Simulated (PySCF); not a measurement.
How PBE and PBE0 compare on the HOMO–LUMO gap of the Kohn–Sham levels of molecules with a metal or metalloid centre.

Values in eV, from PySCF. Where two bases are given, the first is that of PBE. PBE0 is a level with its own limits.

```
system                               basis   PBE   PBE0  PBE − PBE0
-------------------------------  ---------  ----  -----  ----------
Ge(H)(F) singlet                 def2-TZVP  2.41   4.39       -1.98
Si(H)3(SMe) singlet              def2-TZVP  4.99   7.06       -2.07
In(Cl)3 singlet                  def2-TZVP  4.03   6.33       -2.30
Si(Me)3(Cl) singlet              def2-TZVP  7.09   9.18       -2.10
W(CO)6 singlet                   def2-TZVP  3.49   5.17       -1.67
Sn(nBu)(OH)3 singlet              def2-SVP  4.76   7.22       -2.45
Al2(mu-Me)2(F)4 singlet          def2-TZVP  7.17   9.37       -2.20
F[SiH](F)[SiH](F)F singlet       def2-TZVP  5.54   7.79       -2.25
B(GeH3)(H)(NMe2) singlet         def2-TZVP  5.10   7.19       -2.09
In(H)2(Br) singlet               def2-TZVP  3.84   5.77       -1.94
Sn(Me)(OSiH3)3 singlet            def2-SVP  4.86   7.35       -2.48
Te(F)(OH) singlet                def2-TZVP  2.22   4.26       -2.04
Ga(Me)2(tBu) singlet              def2-SVP  3.75   5.69       -1.94
Ga(H)(Me)2(OMe2) singlet          def2-SVP  5.63   7.79       -2.16
C[SiH](C)[Si](Cl)(Cl)Cl singlet  def2-TZVP  5.74   7.76       -2.01
Te(Et)2 singlet                  def2-TZVP  3.28   5.13       -1.85
Pb(F)(SH) singlet                def2-TZVP  3.00   4.74       -1.74
In(Me)(Et)(OEt) singlet           def2-SVP  3.74   5.83       -2.09
Sn(Me)(OMe)3 singlet              def2-SVP  3.74   6.31       -2.57
B(Cl)(H)(OSiH3) singlet          def2-TZVP  6.00   8.42       -2.41
Si(H)2(OH)(nBu) singlet           def2-SVP  6.58   8.94       -2.37
Si(H)(F)3 singlet                def2-TZVP  9.61  12.19       -2.58
Se(SiMe3)(GeH3) singlet           def2-SVP  4.78   6.81       -2.03
Si(F)2(OH)(SiH3) singlet         def2-TZVP  6.87   9.04       -2.17
```

The mean difference from PBE0 is -2.15 eV (median -2.10) and the mean absolute one 2.15 eV (median 2.10); PBE lies above in 0 and below in 24 of 24 cases. It is closest for W(CO)6 singlet (-1.67), Pb(F)(SH) singlet (-1.74), Te(Et)2 singlet (-1.85) and furthest off for Si(H)(F)3 singlet (-2.58), Sn(Me)(OMe)3 singlet (-2.57), Sn(Me)(OSiH3)3 singlet (-2.48).
